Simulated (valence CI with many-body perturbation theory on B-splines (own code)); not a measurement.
# Hyperfine factors and g values of Lv⁵⁰⁺

Computed by valence CI with perturbative core correlation (CI+MBPT): six valence electrons over a frozen Dirac-Fock core [Kr] 4d10 4f14, radial functions for each j: 9 s, 9 p, 8 d, 6 f, 3 g, 1 h, with the one-electron correlation potential Σ1 (screened to all orders), the two-electron term Σ2, the three-electron term Σ3, Breit, model QED; selected single and double excitations, second order for the rest, scaled by the run's own slope (own B-spline code, finite nucleus).

The last digits are not significant, and no measured levels were compared; by estimate large intervals hold to a few tenths of a per cent, small ones and those within an open d or f shell to about a per cent. The list stops below the first excitations out of the core. The start configuration was taken from a lighter ion of the sequence.

A/g_I is the dipole constant over the nuclear g factor μ/I (μ in nuclear magnetons, uniformly magnetised nucleus), B/Q the quadrupole constant per barn. Both hold the static response of the core; the bare values leave it out. Large factors of s and p1/2 electrons are usually good to 5 to 10 %; those of open d and f shells near neutrality can be off by tens of per cent, and small factors of p3/2, d and f electrons come from cancelling terms and can be off by a factor of two or in sign, in half-filled shells by more. B is blank for J = 1/2, where it vanishes, and for nearly pure S terms. Energies count from the lowest level. Levels with J = 0 are left out.

Levels are named by their leading jj configuration (3d3/2^4 stands for four electrons in 3d with j = 3/2), which in mixed levels can hold well under half, so a name can repeat and another be missing.

```tsv
Level	E (cm⁻¹)	g	A/g_I (MHz)	A/g_I bare	B/Q (MHz/b)	B/Q bare
(5s^2 5p1/2^2 5p3/2^2) J=2	0	1.332	88900	83100	13700	13200
(5s^2 5p1/2^2 5p3/2 5d3/2) J=2	1465800	1.049	70400	65700	-3650	-3670
(5s^2 5p1/2^2 5p3/2 5d3/2) J=1	1495000	1.093	66400	61600	-113000	-107000
(5s^2 5p1/2^2 5p3/2 5d3/2) J=3	1497000	1.080	69100	64300	274000	261000
(5s^2 5p1/2^2 5p3/2 5d5/2) J=4	1912900	1.249	41600	38900	267000	253000
(5s^2 5p1/2^2 5p3/2 5d5/2) J=2	1950100	1.226	23400	22000	-159000	-154000
(5s^2 5p1/2^2 5p3/2 5d5/2) J=3	2023900	1.218	36300	34200	-19900	-20800
(5s^2 5p1/2^2 5p3/2 5d5/2) J=1	2051600	1.066	-44600	-41200	33200	31000
(5s^2 5p1/2 5p3/2^3) J=1	2728100	1.497	-835000	-811000	-122000	-117000
(5s^2 5p1/2 5p3/2^3) J=2	2756500	1.157	1010000	977000	-257000	-247000
(5s^2 5p1/2^2 5d3/2^2) J=2	2955400	0.777	50900	47500	410	246
```

Time and hardware: the run behind this took 9.1 min of wall time on one thread of Intel Xeon at 2.3 GHz. The host was shared with other jobs.
